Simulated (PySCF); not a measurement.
Isomers of C7H10N2. Computed with TDDFT CAM-B3LYP/def2-SVPD, vertical, gas phase, core orbitals frozen in the response in PySCF 2.14.0, density-fitted response routines. Geometries: PBE0-D3(BJ)/def2-SVP; one conformer of each isolated species. Triplets are in the Tamm–Dancoff approximation.

A. `C/N=C\C(C#N)=C(C)C`
B. `CCc1ccc(C)nn1`
C. `CN(C)c1cccnc1`
D. `c1ccnc(c1)N(C)C`

Lowest singlet levels (six at most, fewer where fewer were computed) with oscillator strengths:

1. 337 nm (f 0.004); 281 nm (f 0.000); 228 nm (f 0.035); 207 nm (f 0.000); 196 nm (f 0.095); 185 nm (f 0.006); T1 2.92 eV
2. 272 nm (f 0.073); 235 nm (f 0.003); 224 nm (f 0.020); 222 nm (f 0.347); 206 nm (f 0.000); 196 nm (f 0.014); T1 3.62 eV
3. 272 nm (f 0.074); 248 nm (f 0.003); 230 nm (f 0.105); 224 nm (f 0.215); 213 nm (f 0.000); 197 nm (f 0.001); T1 3.56 eV
4. 291 nm (f 0.002); 231 nm (f 0.472); 204 nm (f 0.001); 189 nm (f 0.026); 186 nm (f 0.044); 183 nm (f 0.027); T1 3.20 eV

Question: Which spectrum belongs to which structure?

Answer: 1 = B, 2 = D, 3 = C, 4 = A.
- A: S1 at 4.26 eV, HOMO→LUMO (80%), HOMO→LUMO+2 (14%); Löwdin shares by element: HOMO nitrogen 55% or more, carbon 29% or more (atoms not listed hold the other 16%); LUMO carbon 52% or more, nitrogen 12% or more (atoms not listed hold the other 36%); HOMO -8.68 and LUMO -0.79 eV.
- B: S1 at 3.68 eV, HOMO→LUMO (98%); Löwdin shares by element: HOMO nitrogen 76%, carbon 15% or more; LUMO carbon 40% or more, nitrogen 37% (atoms not listed hold the other 23%); HOMO -7.95 and LUMO -0.23 eV.
- C: S1 at 4.56 eV, HOMO→LUMO (94%); Löwdin shares by element: HOMO carbon 33% or more, nitrogen 31% or more (atoms not listed hold the other 36%); LUMO carbon 51% or more, nitrogen 21% or more (atoms not listed hold the other 27%); HOMO -6.98 and LUMO 0.55 eV.
- D: S1 at 4.55 eV, HOMO→LUMO (95%); Löwdin shares by element: HOMO nitrogen 38%, carbon 27% or more (atoms not listed hold the other 35%); LUMO carbon 55% or more, nitrogen 18% or more (atoms not listed hold the other 27%); HOMO -6.93 and LUMO 0.62 eV; point group Cs, 1 of its 6 listed states under f = 0.0005.
C and D have S1 within 0.02 eV of each other; their strongest listed levels stand at 5.53 eV (f 0.215) and 5.58 eV (f 0.347).

Cost: 4 timed runs behind this (TDDFT CAM-B3LYP/def2-SVPD; inputs of 19 atoms) took 2.6 to 8.4 min of wall time each, on one thread (processor not recorded).
